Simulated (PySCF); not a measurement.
Related species of one series. Method used: core-valence-separated Tamm–Dancoff BHandHLYP/aug-pcX-1 (pcseg-1 on H, def2-SVPD on Br) in PySCF, non-relativistic, gas phase, PBE0-D3(BJ)/def2-SVP geometry. No shift to experiment was applied. One conformer each. Roots within 0.03 eV on the same or equivalent atoms are summed; «strongest» means within the roots computed.

Question: Order them by the first intense line (a tenth or more of the edge's strongest) of the carbon K edge, lowest first.
A. `[CH3:1][N:2]([CH3:3])[BH:4][Br:5]`
B. `[Br:1][BH:2][CH:3]1[CH2:4][CH2:5][CH2:6]1`
C. `[F:1][C:2]([F:3])([F:4])[O:5][BH:6][Br:7]`

Answer: B (284.56 eV), A (286.29 eV), C (293.44 eV).

```tsv
SMILES	E (eV)	f	core hole on	site	polarised	strongest line (eV)	its f
BrBC1CCC1	284.56	0.017	C4	four-membered-ring carbon	–	286.19	0.027
CN(C)BBr	286.29	0.026, sum of 2	C1/C3	N-methyl carbon	–	287.13	0.030
FC(F)(F)OBBr	293.44	0.053	C2	CF3 carbon	–	294.30	0.110
```

The range is 8.88 eV.

Cost: 3 timed runs behind this (inputs of 8 to 14 atoms) took 21 to 27 s of wall time each, on one thread of Arm Neoverse V1. The hosts were shared with other jobs.
